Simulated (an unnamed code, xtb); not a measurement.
One start relaxed at several levels (xtb for GFN2-xTB, else the unnamed code in def2-TZVP with def2 ECPs; the unnamed code runs unrestricted): SnFCl2, start shape: pyramidal, angles summing to 284°.

```xyz
4

Sn     0.2869     0.6933     0.5842
F     -0.1433     1.2643    -1.3513
Cl    -1.8412    -0.6578     0.8716
Cl     1.6976    -1.2998    -0.1045
```
Charge 0, spin multiplicity 2.

Bonds are judged by distance (1.2 times the sum of covalent radii, 1.32 for bridging hydrogen, 1.5 where pieces are held stiffly; atoms across a flat four-ring of two O, N, S or halogen bridges, and doubly bridged s-block atoms, are not joined).

The multiplicity alone is fixed; the levels may sit in different spatial states.

| level | first stationary point | lowering from it (kcal/mol) | final structure | point group | Cl–Sn bonds (Å) | F–Sn bonds (Å) | lowest mode (cm⁻¹) | rough cost (core-s, shared machine) |
|---|---|---|---|---|---|---|---|---|
| GFN2-xTB | minimum | 0.0 | same bonds, pyramidal, angles summing to 320° | Cs | 2.417 to 2.418 | 2.117 | 74 | - |
| B3LYP (VWN5)-D3(BJ) | minimum | 0.0 | same bonds, pyramidal, angles summing to 321° | Cs | 2.358 | 1.934 | 91 | 100 |

Spin–orbit coupling is left out, which matters for heavy atoms.
GFN2-xTB: This xTB method has no spin polarisation; the multiplicity only sets the occupations.
B3LYP (VWN5)-D3(BJ): At the end point <S²> = 0.75.
